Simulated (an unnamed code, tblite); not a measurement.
Cost and result up the ladder for (iPr2Al-mu-Cl)2 (C₁₂H₂₈Al₂Cl₂) (44 atoms). Charge 0, multiplicity 1. Geometry: r2SCAN-D4/def2-SVP.

```tsv
atom	x (Å)	y (Å)	z (Å)
Al1	0.5631	1.1522	-0.8352
C2	1.1714	2.6745	0.2523
C3	0.2672	3.9003	0.0534
C4	2.6382	3.0107	-0.0585
C5	0.7622	1.0105	-2.7895
C6	2.1795	0.5261	-3.1441
C7	-0.2991	0.1782	-3.5185
Cl8	-1.6106	0.5984	-0.1663
Al9	-0.7729	-1.2474	1.0021
C10	-1.4875	-2.8915	0.1956
C11	-1.3361	-2.9819	-1.3271
C12	-2.9509	-3.0909	0.6235
C13	-0.7685	-0.8386	2.9257
C14	-0.0836	-1.9805	3.6956
C15	-0.1666	0.5209	3.2984
Cl16	1.3586	-0.8235	0.1440
H17	1.1071	2.3711	1.3152
H18	0.2671	4.2438	-0.9973
H19	-0.7809	3.6965	0.3320
H20	0.6064	4.7578	0.6646
H21	3.0017	3.8534	0.5595
H22	3.3139	2.1580	0.1283
H23	2.7729	3.3126	-1.1130
H24	0.6733	2.0620	-3.1398
H25	2.9708	1.1402	-2.6794
H26	2.3403	-0.5166	-2.8168
H27	2.3517	0.5495	-4.2364
H28	-0.1423	0.1965	-4.6132
H29	-1.3241	0.5367	-3.3255
H30	-0.2621	-0.8806	-3.2082
H31	-0.8902	-3.7124	0.6475
H32	-0.2845	-2.8924	-1.6471
H33	-1.7181	-3.9437	-1.7172
H34	-1.9028	-2.1817	-1.8348
H35	-3.0746	-3.0965	1.7205
H36	-3.3576	-4.0479	0.2462
H37	-3.6018	-2.2920	0.2239
H38	-1.8400	-0.8293	3.2199
H39	-0.1285	-1.8182	4.7888
H40	0.9869	-2.0608	3.4322
H41	-0.5453	-2.9631	3.4951
H42	0.9014	0.5757	3.0217
H43	-0.6799	1.3573	2.7949
H44	-0.2249	0.7067	4.3871
```

The unnamed code on 2 threads of AMD EPYC 7R13 on a shared host and a share (18 GiB) of an NVIDIA H100 80GB HBM3; xTB runs through tblite on one thread. Times are rough, summed over both states, and most runs start from the orbitals of an earlier one. PBE0-D4/def2-TZVP serves as the yardstick here, not as an exact answer. The other state is a triplet.

The xTB rows come from tblite. Single mean-field runs in def2-TZVP are fitted with def2-universal-jkfit.

xTB has no spin-polarisation term.

```tsv
level	functions	wall time	vertical triplet (eV)	difference from PBE0-D4/def2-TZVP (eV)
GFN1-xTB	140	–	4.60	-0.94
GFN2-xTB	112	–	5.76	0.22
PBE-D4/def2-TZVP (with forces)	688	12 s	4.73	-0.80
r2SCAN-D4/def2-TZVP	688	16 s	5.10	-0.43
PBE0-D4/def2-TZVP	688	16 s	5.54	0.00
```
